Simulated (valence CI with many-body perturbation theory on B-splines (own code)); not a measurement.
**E1 line list for Th7+**

Method: configuration interaction combined with many-body perturbation theory (CI+MBPT): five valence electrons over a frozen Dirac-Fock core [Xe] 4f14 5d10, radial functions for each j: 9 s, 9 p, 8 d, 6 f, 3 g, 1 h, with the one-electron correlation potential Σ1 (screened to all orders), the two-electron term Σ2, the three-electron term Σ3, Breit, model QED; selected single and double excitations, second order for the rest, scaled by the run's own slope (own B-spline code, finite nucleus).

No measured spectrum was set against this ion. As an estimate, levels hold to about 250 cm⁻¹ or 0.2 % of their energy and the worst to 1 %, as in measured heavy ions of charge 2 to 7; those with d or f electrons hold less well. Core correlation moves these levels by up to 13000 cm⁻¹, and in measured spectra 5 to 20 % of such shifts remained as error; rates that hang on mixing are uncertain with them. Among the levels kept, up to 530 cm⁻¹ of a level comes from second order outside the variational space, and about a tenth of that is noise between levels of different J, which matters for small intervals.

Lines 1 to 50 of 143 in falling wavelength, among levels below 294660 cm⁻¹, chosen from the strongest by gf and those to the six lowest levels. Wavelengths and rates use the calculated energies, so an error of 400 cm⁻¹ moves a line at 513.4 nm by 2.1 % and its rate by three times that or more. Electric multipoles are in the length gauge, E1 and E2 with the static RPA response of the core. Weak lines are less certain than strong ones. Lines between different terms over intervals too small for the method are left out, as are lines whose strength nearly cancels. The highest levels of a list are the least certain.

Levels are named by their leading jj configuration (3d3/2^4 stands for four electrons in 3d with j = 3/2), which in mixed levels can hold well under half, so a name can repeat and another be missing. Letters in brackets count levels of one name in rising energy.

```tsv
λ vac (nm)	Upper	Lower	A (s⁻¹)	log gf	Branch %
513.4	(6s 6p1/2^2 6p3/2^2) J=5/2	(5f7/2 6s^2 6p1/2 6p3/2) J=7/2 [a]	2.20e+05	-2.28	0.0
351.4	(6s 6p1/2^2 6p3/2^2) J=1/2	(5f7/2 6s^2 6p1/2 6p3/2) J=3/2	8.58e+05	-2.50	0.0
339.9	(6s^2 6p1/2^2 6d5/2) J=5/2	(5f7/2 6s^2 6p1/2 6p3/2) J=7/2 [b]	6.64e+05	-2.16	0.0
338.7	(6s 6p1/2^2 6p3/2^2) J=3/2	(5f7/2 6s^2 6p1/2 6p3/2) J=3/2	4.11e+05	-2.55	0.0
318.8	(6s^2 6p1/2^2 6d5/2) J=5/2	(5f5/2 6s^2 6p1/2 6p3/2) J=5/2 [b]	8.69e+05	-2.10	0.0
279.5	(6s 6p1/2^2 6p3/2^2) J=1/2	(5f5/2 6s^2 6p1/2 6p3/2) J=1/2	3.86e+06	-2.04	0.1
271.4	(6s 6p1/2^2 6p3/2^2) J=3/2	(5f5/2 6s^2 6p1/2 6p3/2) J=1/2	3.11e+05	-2.86	0.0
267.4	(6s 6p1/2^2 6p3/2^2) J=1/2	(5f5/2 6s^2 6p1/2 6p3/2) J=3/2 [b]	3.52e+06	-2.12	0.1
262.0	(6s^2 6p1/2^2 6d5/2) J=5/2	(5f7/2 6s^2 6p1/2 6p3/2) J=7/2 [a]	3.01e+06	-1.73	0.0
260.0	(6s 6p1/2^2 6p3/2^2) J=3/2	(5f5/2 6s^2 6p1/2 6p3/2) J=3/2 [b]	1.72e+06	-2.16	0.0
232.8	(6s 6p1/2^2 6p3/2^2) J=3/2	(5f5/2 6s^2 6p1/2 6p3/2) J=5/2 [b]	7.07e+06	-1.64	0.1
224.0	(6s^2 6p1/2^2 6d5/2) J=5/2	(5f5/2 6s^2 6p1/2 6p3/2) J=5/2 [a]	5.57e+05	-2.60	0.0
217.2	(6s 6p1/2^2 6p3/2^2) J=3/2	(5f7/2 6s^2 6p1/2 6p3/2) J=5/2 [a]	3.56e+06	-2.00	0.0
194.1	(6s 6p1/2^2 6p3/2^2) J=3/2	(5f5/2 6s^2 6p1/2 6p3/2) J=3/2 [a]	1.44e+06	-2.49	0.0
177.8	(6s 6p1/2^2 6p3/2^2) J=3/2	(5f5/2 6s^2 6p1/2 6p3/2) J=5/2 [a]	1.50e+07	-1.55	0.1
161.3	(6s^2 6p1/2 6p3/2 6d3/2) J=5/2 [a]	(5f7/2 6s^2 6p1/2 6p3/2) J=5/2 [b]	3.06e+06	-2.15	0.3
146.5	(6s^2 6p1/2 6p3/2 6d3/2) J=5/2 [a]	(5f5/2 6s^2 6p1/2 6p3/2) J=7/2 [b]	1.02e+06	-2.71	0.1
145.3	(6s^2 6p1/2 6p3/2 6d5/2) J=3/2	(5f7/2 6s^2 6p1/2 6p3/2) J=3/2	1.27e+07	-1.79	1.6
142.2	(6s^2 6p1/2 6p3/2 6d3/2) J=3/2	(5f5/2 6s^2 6p1/2 6p3/2) J=1/2	4.52e+06	-2.26	0.1
140.8	(6s^2 6p1/2 6p3/2 6d3/2) J=1/2	(5f5/2 6s^2 6p1/2 6p3/2) J=1/2	3.71e+06	-2.66	0.4
140.1	(6s^2 6p1/2 6p3/2 6d3/2) J=5/2 [a]	(5f5/2 6s^2 6p1/2 6p3/2) J=3/2 [b]	3.57e+06	-2.20	0.3
139.0	(6s^2 6p1/2 6p3/2 6d3/2) J=3/2	(5f5/2 6s^2 6p1/2 6p3/2) J=3/2 [b]	1.84e+07	-1.67	0.5
133.5	(6s^2 6p1/2 6p3/2 6d3/2) J=7/2	(5f7/2 6s^2 6p1/2 6p3/2) J=9/2 [c]	1.05e+07	-1.65	1.4
132.6	(6s^2 6p1/2 6p3/2 6d3/2) J=7/2	(5f5/2 6s^2 6p1/2 6p3/2) J=7/2 [b]	4.63e+06	-2.01	0.6
131.9	(6s^2 6p1/2 6p3/2 6d5/2) J=5/2	(5f7/2 6s^2 6p1/2 6p3/2) J=5/2 [b]	3.63e+07	-1.25	1.1
131.8	(6s^2 6p1/2 6p3/2 6d3/2) J=5/2 [a]	(5f5/2 6s^2 6p1/2 6p3/2) J=5/2 [b]	3.38e+07	-1.28	2.8
131.3	(6s^2 6p1/2 6p3/2 6d5/2) J=3/2	(5f5/2 6s^2 6p1/2 6p3/2) J=1/2	1.35e+06	-2.85	0.2
131.0	(6s^2 6p1/2^2 7s) J=1/2	(5f5/2 6s^2 6p1/2 6p3/2) J=1/2	1.30e+07	-2.17	0.1
130.8	(6s^2 6p1/2 6p3/2 6d3/2) J=3/2	(5f5/2 6s^2 6p1/2 6p3/2) J=5/2 [b]	1.05e+07	-1.97	0.3
128.6	(6s^2 6p1/2 6p3/2 6d5/2) J=3/2	(5f5/2 6s^2 6p1/2 6p3/2) J=3/2 [b]	1.62e+07	-1.79	2.0
128.3	(6s^2 6p1/2^2 7s) J=1/2	(5f5/2 6s^2 6p1/2 6p3/2) J=3/2 [b]	4.89e+06	-2.62	0.0
126.7	(6s^2 6p1/2 6p3/2 6d3/2) J=5/2 [a]	(5f7/2 6s^2 6p1/2 6p3/2) J=5/2 [a]	1.18e+07	-1.77	1.0
125.7	(6s^2 6p1/2 6p3/2 6d3/2) J=3/2	(5f7/2 6s^2 6p1/2 6p3/2) J=5/2 [a]	9.42e+06	-2.05	0.3
123.4	(6s^2 6p1/2 6p3/2 6d3/2) J=7/2	(5f7/2 6s^2 6p1/2 6p3/2) J=7/2 [b]	2.53e+07	-1.34	3.4
121.8	(6s^2 6p1/2 6p3/2 6d5/2) J=5/2	(5f5/2 6s^2 6p1/2 6p3/2) J=7/2 [b]	1.04e+07	-1.86	0.3
121.6	(6s^2 6p1/2 6p3/2 6d5/2) J=3/2	(5f5/2 6s^2 6p1/2 6p3/2) J=5/2 [b]	6.25e+06	-2.26	0.8
120.6	(6s 6p1/2^2 6p3/2^2) J=5/2	(5f7/2 6s^2 6p1/2^2) J=7/2	1.85e+08	-0.62	18.3
120.5	(6s^2 6p1/2 6p3/2 6d3/2) J=7/2	(5f5/2 6s^2 6p1/2 6p3/2) J=5/2 [b]	1.49e+07	-1.58	2.0
118.5	(6s^2 6p1/2 6p3/2 6d3/2) J=5/2 [a]	(5f5/2 6s^2 6p1/2 6p3/2) J=3/2 [a]	2.18e+06	-2.56	0.2
117.6	(6s^2 6p1/2 6p3/2 6d3/2) J=3/2	(5f5/2 6s^2 6p1/2 6p3/2) J=3/2 [a]	5.99e+07	-1.30	1.6
117.4	(6s^2 6p1/2 6p3/2 6d5/2) J=5/2	(5f5/2 6s^2 6p1/2 6p3/2) J=3/2 [b]	9.77e+06	-1.92	0.3
117.3	(6s^2 6p1/2^2 6d3/2) J=3/2	(5f5/2 6s^2 6p1/2^2) J=5/2	5.48e+08	-0.34	50.4
117.2	(6s^2 6p1/2 6p3/2 6d5/2) J=3/2	(5f7/2 6s^2 6p1/2 6p3/2) J=5/2 [a]	2.69e+08	-0.65	32.9
117.1	(6s^2 6p1/2 6p3/2 6d5/2) J=7/2	(5f7/2 6s^2 6p1/2 6p3/2) J=7/2 [b]	1.20e+07	-1.70	1.6
116.7	(6s^2 6p1/2 6p3/2 6d3/2) J=1/2	(5f5/2 6s^2 6p1/2 6p3/2) J=3/2 [a]	4.42e+08	-0.74	46.3
116.2	(6s^2 6p1/2 6p3/2 6d3/2) J=7/2	(5f7/2 6s^2 6p1/2 6p3/2) J=5/2 [a]	1.05e+06	-2.77	0.1
115.5	(6s^2 6p1/2 6p3/2 6d5/2) J=9/2	(5f7/2 6s^2 6p1/2 6p3/2) J=9/2 [c]	1.46e+07	-1.53	2.1
114.9	(6s^2 6p1/2 6p3/2 6d5/2) J=9/2	(5f5/2 6s^2 6p1/2 6p3/2) J=7/2 [b]	3.81e+06	-2.12	0.6
114.5	(6s^2 6p1/2 6p3/2 6d5/2) J=7/2	(5f5/2 6s^2 6p1/2 6p3/2) J=5/2 [b]	3.44e+06	-2.27	0.4
114.1	(6s^2 6p1/2 6p3/2 6d3/2) J=7/2	(5f7/2 6s^2 6p1/2 6p3/2) J=9/2 [b]	4.33e+07	-1.17	5.8
```

Time and hardware: the calculation behind this needed 13 min of wall time on one thread of Intel Xeon at 2.3 GHz. The host was shared with other jobs.
